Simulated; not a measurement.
`O/[C]([GaH2])=C/[SiH3]` → `C=[C](O)[GaH2]` + `[SiH2]` at 700 K and 1 bar (silylene formation by 1,1-elimination).

Gas-phase electronic energies from the program, PBE0-D4/def2-TZVP geometries. CCSD(T)/CBS is the MP2 limit (def2-TZVPP, def2-QZVPP) plus CCSD(T) − MP2 in def2-TZVPP, frozen cores. This one scheme is used for every species. For Ga outer-core shells are correlated without core-valence functions, which leaves a few kJ/mol of doubt a bond. Scalar relativity is left out up to krypton. Each species was taken in one conformer, which may not be the lowest.

```
                 species  CCSD(T)/CBS energy (Eh)  H − E (kJ/mol)  S (J/(mol·K))
`O/[C]([GaH2])=C/[SiH3]`              -2368.45673           290.6          520.5
        `C=[C](O)[GaH2]`              -2078.17681           225.1          424.7
                `[SiH2]`               -290.19011            56.3          240.4
```

H − E and S are ideal-gas, rigid-rotor, harmonic terms from PBE0-D4/def2-TZVP, for one conformer and one mirror image of each species. 1 Eh = 2625.50 kJ/mol, R = 8.31446 J/(mol·K).

Task: By hand: ΔE, ΔH, ΔS and ΔG.

Result: ΔE = (-2078.17681) + (-290.19011) − (-2368.45673) = 0.08981 Eh = 235.8 kJ/mol. Δ(H − E) = 225.1 + 56.3 − 290.6 = -9.2, so ΔH = 226.6 kJ/mol. ΔS = 424.7 + 240.4 − 520.5 = 144.6 J/(mol·K). ΔG = 226.6 − 700 × (144.6)/1000 = 125.4 kJ/mol.

Task: By hand: the equilibrium constant, and the temperature at which ΔG would vanish if ΔH and ΔS stayed fixed.

Result: log₁₀ K = −ΔG/(RT ln 10) = -9.4. ΔG = 0 at ΔH/ΔS = 1567 K.

The number of gas molecules changes by +1, which sets the sign of ΔS. A doubt of 5 kJ/mol in ΔE shifts log₁₀ K by 0.4 here. Other conformers and mirror images would add mixing entropy, several J/(mol·K) or more a flexible species. These are equilibria of isolated gas molecules and say nothing of rates. Largest T1 diagnostic: 0.014 (customary marks: 0.02 for closed shells, 0.045 for open ones).

Wall-clock times of runs on species here (3 to 12 atoms): CCSD(T)/def2-QZVPP single point, 2.1 s on 2 threads; PBE0-D4/def2-TZVPP single point (3 runs), 0.25 to 3.3 s each on 2 to 4 threads; MP2/def2-QZVPP single point (2 runs), 23 to 27 s each on 2 to 4 threads; PBE0-D4/def2-TZVP relaxation (3 runs), 1.3 to 52 s each on 2 to 4 threads; CCSD(T)/def2-TZVPP single point (3 runs), 0.35 s to 3.2 min each on 2 to 4 threads; PBE0-D4/def2-TZVP vibrational analysis (3 runs), 0.9 s to 3 min each on 2 to 4 threads. They ran on AMD EPYC 7B13 or Intel Xeon Platinum 8581C (where recorded). Some hosts were shared, and the program was a development build.
